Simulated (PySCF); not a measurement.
Effect of structural changes

Method: TDA wB97X-D/def2-TZVP excited states, vertical, gas phase (PySCF). Geometry: PBE0-D3(BJ)/def2-SVP.

Each molecule in one low-energy conformer.

(1) How does the vertical S1–T1 gap change along this series?
- ClC(Cl)(Cl)C(Cl)(Cl)Cl (H on C replaced by CCl3)
- FC(F)(F)C(Cl)(Cl)Cl (H on C replaced by CF3)
- FC(F)(F)CC(Cl)(Cl)Cl (H on C replaced by CH2CF3)

Answers

(1) 
| molecule | S1 (eV) | S1 from | f(S1) | T1 (eV) | T1 from | S1 − T1 (eV) | S0–T1 spin-orbit coupling (cm⁻¹) | S1–T1 spin-orbit coupling (cm⁻¹) |
| --- | --- | --- | --- | --- | --- | --- | --- | --- |
| ClC(Cl)(Cl)C(Cl)(Cl)Cl | 6.55 | HOMO→LUMO | 0.000 | 5.88 | HOMO→LUMO | 0.67 | 580.89 | 0.19 |
| FC(F)(F)C(Cl)(Cl)Cl | 6.68 | HOMO→LUMO | 0.000 | 5.97 | HOMO→LUMO | 0.71 | 415.10 | 0.17 |
| FC(F)(F)CC(Cl)(Cl)Cl | 6.52 | HOMO→LUMO | 0.000 | 5.85 | HOMO→LUMO | 0.67 | 397.10 | 9.64 |

The vertical S1–T1 gap is lowest for FC(F)(F)CC(Cl)(Cl)Cl and highest for FC(F)(F)C(Cl)(Cl)Cl.

Time and hardware: 3 timed runs behind this (inputs of 8 to 11 atoms) took 61 to 85 s of wall time each, on one thread of Arm Neoverse V1. The hosts were shared with other jobs, which can slow a run.
